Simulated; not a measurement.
Reaction (isomerisation): `[SnH3][CH]1C[SiH2]1` → `C=C[SiH2][SnH3]`

Calculated with an electronic-structure code (gas phase, PBE0-D4/def2-TZVP geometries, no zero-point term in ΔE). CCSD(T)/CBS adds triple-zeta CCSD(T) − MP2 to the extrapolated MP2 energy (def2 sets, frozen cores). DFT in def2-TZVPP. B3LYP here is the variant with VWN-RPA as its local correlation; programs differ in this. def2 core potentials past Kr. For Sn outer-core shells are correlated without core-valence functions, which leaves a few kJ/mol of doubt a bond. One conformer a species, not always the lowest.

```csv
level,ΔE (kcal/mol),difference from CCSD(T)/CBS
PBE-D4,-15.6,0.4
r2SCAN-D4,-15.3,0.7
PBE0-D4,-14.9,1.1
B3LYP-D4,-19.5,-3.5
ωB97X-V,-14.7,1.3
ωB97M-V,-15.1,0.9
B2PLYP,-17.7,-1.7
PBE,-16.0,0.0
r2SCAN,-15.4,0.6
PBE0,-15.2,0.8
B3LYP,-20.2,-4.2
HF/def2-TZVPP,-24.0,-8.0
MP2/def2-TZVPP,-12.2,3.8
SCS-MP2/def2-TZVPP,-14.8,1.2
CCSD/def2-TZVPP,-16.6,-0.6
CCSD(T)/def2-TZVPP,-15.9,0.1
HF/def2-QZVPP,-23.8,-7.8
MP2/def2-QZVPP,-12.2,3.8
SCS-MP2/def2-QZVPP,-14.9,1.1
HF/CBS(def2),-23.7,-7.7
MP2/CBS(def2),-12.3,3.7
CCSD/CBS(def2),-16.7,-0.7
CCSD(T)/CBS,-16.0,0
```

Largest T1 diagnostic among the species: 0.013.

The D4 term adds +0.8 kcal/mol with B3LYP and +0.3 kcal/mol with PBE0; it sums over pairs of atoms, weighted by their polarisabilities, and B3LYP, whose exchange is more repulsive, gets the larger term. From PBE to PBE0 (25 % exact exchange), in def2-TZVPP and without D4, ΔE moves by +0.8 kcal/mol.

CCSD(T)/CBS has its own doubt, a few kJ/mol and more with outer-core shells, so smaller differences from it don't rank the levels.

Wall times of runs on species here (12 atoms): PBE-D4/def2-TZVPP single point (2 runs), 1.9 to 2.9 s each; r2SCAN-D4/def2-TZVPP single point (2 runs), 2.7 to 5.5 s each; B3LYP-D4/def2-TZVPP single point (2 runs), 3.6 to 6 s each; wB97M-V/def2-TZVPP single point (2 runs), 7 to 14 s each; MP2/def2-QZVPP single point (2 runs), 17 to 24 s each; CCSD(T)/def2-TZVPP single point (2 runs), 64 s to 3.7 min each. They ran on 4 threads of Arm Neoverse V1 or Intel Xeon 6975P-C. The hosts were shared, and the program was a development build.
